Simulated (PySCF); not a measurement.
Which level of theory gave which numbers?

(Me2Al-mu-SH)2, C₄H₁₄Al₂S₂.
Structure used (PBE0-D3(BJ)/def2-SVP), in Å, numbered top down from 1:
```xyz
22
C4H14Al2S2 angstrom
Al     0.6037    1.2520   -0.7931
C      2.1138    1.1729   -2.0363
C     -0.4424    2.8231   -0.2874
S     -0.9859   -0.4270   -1.4189
Al    -0.6654   -1.2093    0.8241
C     -0.0718   -3.0738    0.7713
C     -2.1336   -0.4622    1.8757
S      1.2368    0.1801    1.2537
H      1.8243    1.5386   -3.0359
H      2.9488    1.8045   -1.6890
H      2.5086    0.1512   -2.1647
H     -0.9539    3.2587   -1.1618
H      0.2010    3.6079    0.1442
H     -1.2177    2.5890    0.4606
H     -0.0985   -1.2668   -1.9985
H     -0.8858   -3.7395    0.4376
H      0.2353   -3.4168    1.7738
H      0.7825   -3.2376    0.0936
H     -3.0867   -0.9630    1.6372
H     -1.9536   -0.5912    2.9560
H     -2.2761    0.6157    1.6938
H      2.1524   -0.6515    0.7068
```

The closed-shell ground state was solved 3 times with PySCF (density fitting, gas phase), always in the pcSseg-1 (pcSseg-2 on Al) basis (272 functions), with these functionals: B3LYP, PBE and PBE0.

```json
{"row": "P", "total energy (Eh)": "-1441.5342", "HOMO (eV)": "-7.82", "LUMO (eV)": "-0.17", "dipole (D)": "1.79"}
{"row": "Q", "total energy (Eh)": "-1442.3348", "HOMO (eV)": "-7.58", "LUMO (eV)": "-0.42", "dipole (D)": "1.71"}
{"row": "R", "total energy (Eh)": "-1441.3903", "HOMO (eV)": "-6.54", "LUMO (eV)": "-1.02", "dipole (D)": "1.69"}
```

Q: Which functional belongs to which row?

A: P = PBE0, Q = B3LYP, R = PBE. By rising HOMO–LUMO gap: PBE (GGA) 5.52 eV; B3LYP (global hybrid, 20 % exact exchange) 7.16 eV; PBE0 (global hybrid, 25 % exact exchange) 7.65 eV. Total energies of different functionals aren't bounds to one another; each is stationary for its own functional.

One conformer stands for the species.

Wall time of the runs with 22 atoms in the input: B3LYP/pcSseg-1 Al:pcSseg-2 NMR shielding, 27 s; PBE/pcSseg-1 Al:pcSseg-2 NMR shielding, 32 s; PBE0/pcSseg-1 Al:pcSseg-2 NMR shielding, 39 s. They ran on 2 threads of Intel Xeon 6975P-C. Each time covers all that its run computed. The hosts were shared with other jobs.
